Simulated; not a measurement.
`C[Si](C)([SiH3])Cl` + `CC(C)[O][Al]([F])[Cl]` → `C[Si]([SiH3])(Cl)Cl` + `CC(C)[O][Al]([CH3])[F]`  (redistribution)

Gas-phase electronic energies from the program, PBE0-D4/def2-TZVP geometries. CCSD(T)/CBS adds triple-zeta CCSD(T) − MP2 to the extrapolated MP2 energy (def2 sets, frozen cores). Functionals use def2-TZVPP. B3LYP here is the variant with VWN-RPA as its local correlation; programs differ in this. One conformer a species, not always the lowest.

Is it downhill or uphill in electronic energy at CCSD(T)/CBS, and by how much? (Best estimate.)

The program gave: Uphill: ΔE = +0.54 eV.

What do these levels give: PBE-D4, r2SCAN-D4, PBE0-D4, B3LYP-D4, PBE, r2SCAN, HF/def2-TZVPP, SCS-MP2/def2-TZVPP, CCSD/def2-TZVPP, CCSD(T)/def2-TZVPP, MP2/def2-QZVPP, MP2/CBS(def2)? (An estimate is asked.)

The calculation gave: PBE-D4 0.46, r2SCAN-D4 0.53, PBE0-D4 0.51, B3LYP-D4 0.50, PBE 0.44, r2SCAN 0.53, HF/def2-TZVPP 0.62, SCS-MP2/def2-TZVPP 0.56, CCSD/def2-TZVPP 0.57, CCSD(T)/def2-TZVPP 0.56, MP2/def2-QZVPP 0.54, MP2/CBS(def2) 0.53 eV.

Largest T1 diagnostic among the species: 0.011.

From PBE to PBE0 (25 % exact exchange), in def2-TZVPP and without D4, ΔE moves by +0.05 eV. In def2-TZVPP, CCSD(T) changes the Hartree–Fock value by −0.05 eV (the triples alone add −0.01 eV) and MP2 changes it by −0.07 eV.

Wall times of runs on species here (11 to 17 atoms): PBE-D4/def2-TZVPP single point (4 runs), 2.4 to 17 s each on 2 to 4 threads, plus one NVIDIA H100 GPU for 3 of the runs; PBE0-D4/def2-TZVP vibrational analysis, 3.2 min on 4 threads. The processor was AMD EPYC 7R13 (where recorded). Some hosts and some GPUs were shared with other jobs. The program was a development build.
